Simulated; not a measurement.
Results of a calculation; reference values are marked as such.
Question: The mean radii <r> (bohr) of the occupied orbitals of an atom or ion are listed with their occupations. Level of theory: scalar-relativistic Kohn-Sham, LB94 model potential, spin-polarised, spherical densities, finite nucleus; Fermi nuclear charge, rms radius of each element as measured or else 0.836 A^(1/3) + 0.57 fm (a radial shooting solver on a logarithmic mesh with Libxc functionals).

| orbital | occ. | <r> |
|---|---|---|
| 1s down | 1 | 0.01258 |
| 1s up | 1 | 0.01258 |
| 2s up | 1 | 0.05275 |
| 2s down | 1 | 0.05275 |
| 2p up | 3 | 0.04990 |
| 2p down | 3 | 0.04990 |
| 3s up | 1 | 0.1353 |
| 3s down | 1 | 0.1353 |
| 3p up | 3 | 0.1402 |
| 3p down | 3 | 0.1402 |
| 3d up | 5 | 0.1275 |
| 3d down | 5 | 0.1276 |
| 4s up | 1 | 0.2760 |
| 4s down | 1 | 0.2758 |
| 4p up | 3 | 0.2927 |
| 4p down | 3 | 0.2927 |
| 4d up | 5 | 0.2922 |
| 4d down | 3 | 0.2921 |

Name the element and its charge. Open shells, if any, are filled with parallel spins first.

Answer: Z = 97, berkelium, charge +53: Bk53+ in [Kr] 4d8. The 1s radius gives Z: for a bare nucleus <r> = (2 gamma + 1)/(2Z) with gamma = sqrt(1 - (Z/c)^2), 0.01244 bohr for Z = 97, and screening makes it slightly larger (0.01258 here). The occupations add up to 44, and the charge is Z minus that.

Timing: the run behind this took 0.24 s of wall time on one thread (processor not recorded).
